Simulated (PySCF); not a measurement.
Isomers of C4H8SSi2.

All values: CAM-B3LYP/def2-SVPD (PySCF) at GFN2-xTB geometries, gas phase, one conformer each. Core orbitals are frozen in the response; Δα² is half the sum of the squared differences of the principal polarisabilities.

(1) Rank by HOMO energy, lowest first.
A. `[CH2:1]=[CH:2][Si@@H:3]([SH:4])[C:5]#[C:6][SiH3:7]` with C1–C2–Si3–S4 -130°, C2–Si3–S4–H 58°
B. `[CH2:1]=[CH:2][S:3][SiH2:4][C:5]#[C:6][SiH3:7]` with C1–C2–S3–Si4 5°, C2–S3–Si4–C5 -63°
C. `C1=C[SiH2]SC=C[SiH2]1`
D. `[CH:1]#[C:2][C@H:3]1[SiH2:4][CH2:5][S:6][SiH2:7]1` with C2–C3–Si4–C5 163°, C3–Si4–C5–S6 -35°, Si4–C5–S6–Si7 17°, C5–S6–Si7–C3 8°
E. `[CH2:1]=[C:2]1[CH:3]=[C:4]([S:5][SiH3:6])[SiH2:7]1` with C3–C4–S5–Si6 2°

(2) Rank by HOMO–LUMO gap, lowest first.
A. `[SiH3]C1=C([SiH3])C(=S)C1`
B. `[SiH3:1][S:2][C:3]1=[CH:4][CH:5]=[CH:6][SiH2:7]1` with Si1–S2–C3–C4 0°
C. `[CH2:1]=[CH:2][Si@@H:3]([SH:4])[C:5]#[C:6][SiH3:7]` with C1–C2–Si3–S4 -130°, C2–Si3–S4–H 58°
D. `[CH:1]#[C:2][SiH2:3]/[CH:4]=[CH:5]/[S:6][SiH3:7]` with C2–Si3–C4–C5 1°, C4–C5–S6–Si7 -1°
E. `[CH:1]#[C:2][SiH2:3]/[CH:4]=[CH:5]\[S:6][SiH3:7]` with C2–Si3–C4–C5 180°, C4–C5–S6–Si7 180°
F. `[SiH3:1][S:2][SiH:3]1[CH:4]=[CH:5][CH:6]=[CH:7]1` with Si1–S2–Si3–C4 -51°

(3) Rank by dipole moment, highest first.
A. `[CH:1]#[C:2][C@@H:3]1[SiH2:4][SiH2:5][CH2:6][S:7]1` with C2–C3–Si4–Si5 -85°, C3–Si4–Si5–C6 -5°, Si4–Si5–C6–S7 -28°, Si5–C6–S7–C3 53°
B. `[CH2:1]=[C:2]1[CH:3]=[C:4]([S:5][SiH3:6])[SiH2:7]1` with C3–C4–S5–Si6 2°
C. `[SiH3]C1=C([SiH3])CC1=S`
D. `[CH2:1]=[CH:2][S:3][SiH2:4][C:5]#[C:6][SiH3:7]` with C1–C2–S3–Si4 5°, C2–S3–Si4–C5 -63°
E. `[CH:1]#[C:2][SiH2:3]/[CH:4]=[CH:5]\[S:6][SiH3:7]` with C2–Si3–C4–C5 180°, C4–C5–S6–Si7 180°

Results:

(1) A (-8.62 eV), C (-8.32 eV), D (-8.16 eV), B (-7.83 eV), E (-7.31 eV).

(2) A (6.15 eV), B (6.70 eV), F (7.40 eV), E (8.25 eV), D (8.51 eV), C (8.70 eV).

(3) C (3.30 D), E (2.03 D), D (1.50 D), A (1.31 D), B (0.88 D).

All values together:

```
                   SMILES  μ (D)  HOMO (eV)  LUMO (eV)  α (Å³)  Δα (Å³)
    C#C[SiH2]/C=C/S[SiH3]   0.83      -7.94       0.57   18.03     8.94
C#C[C@@H]1[SiH2][SiH2]CS1   1.31      -7.77       0.53   17.28     2.28
  C=C1C=C(S[SiH3])[SiH2]1   0.88      -7.31       0.20   18.93    11.39
      C=CS[SiH2]C#C[SiH3]   1.50      -7.83       0.12   18.01     6.86
    C1=C[SiH2]SC=C[SiH2]1   1.60      -8.32      -0.13   16.84     5.96
    C#C[SiH2]/C=C\S[SiH3]   2.03      -7.94       0.31   18.35    13.73
 C#C[C@H]1[SiH2]CS[SiH2]1   1.43      -8.16       0.63   16.90     6.76
    [SiH3]SC1=CC=C[SiH2]1   1.28      -7.19      -0.49   17.88     9.57
[SiH3]C1=C([SiH3])C(=S)C1   3.30      -7.76      -1.61   18.71    10.64
     [SiH3]S[SiH]1C=CC=C1   1.45      -8.13      -0.73   17.11     7.16
   C=C[Si@@H](S)C#C[SiH3]   2.07      -8.62       0.08   18.14     7.53
```

Conformers: `[CH:1]#[C:2][SiH2:3]/[CH:4]=[CH:5]/[S:6][SiH3:7]` with C2–Si3–C4–C5 1°, C4–C5–S6–Si7 -1°; `[CH:1]#[C:2][C@@H:3]1[SiH2:4][SiH2:5][CH2:6][S:7]1` with C2–C3–Si4–Si5 -85°, C3–Si4–Si5–C6 -5°, Si4–Si5–C6–S7 -28°, Si5–C6–S7–C3 53°; `[CH2:1]=[C:2]1[CH:3]=[C:4]([S:5][SiH3:6])[SiH2:7]1` with C3–C4–S5–Si6 2°; `[CH2:1]=[CH:2][S:3][SiH2:4][C:5]#[C:6][SiH3:7]` with C1–C2–S3–Si4 5°, C2–S3–Si4–C5 -63°; `[CH:1]#[C:2][SiH2:3]/[CH:4]=[CH:5]\[S:6][SiH3:7]` with C2–Si3–C4–C5 180°, C4–C5–S6–Si7 180°; `[CH:1]#[C:2][C@H:3]1[SiH2:4][CH2:5][S:6][SiH2:7]1` with C2–C3–Si4–C5 163°, C3–Si4–C5–S6 -35°, Si4–C5–S6–Si7 17°, C5–S6–Si7–C3 8°; `[SiH3:1][S:2][C:3]1=[CH:4][CH:5]=[CH:6][SiH2:7]1` with Si1–S2–C3–C4 0°; `[SiH3:1][S:2][SiH:3]1[CH:4]=[CH:5][CH:6]=[CH:7]1` with Si1–S2–Si3–C4 -51°; `[CH2:1]=[CH:2][Si@@H:3]([SH:4])[C:5]#[C:6][SiH3:7]` with C1–C2–Si3–S4 -130°, C2–Si3–S4–H 58°.

Run times: 11 timed runs behind this (TDDFT CAM-B3LYP/def2-SVPD; inputs of 15 atoms) took 90 s to 2.1 min of wall time each (median 97 s), on one thread of various Arm Neoverse and Intel Xeon processors. The hosts were shared with other jobs.
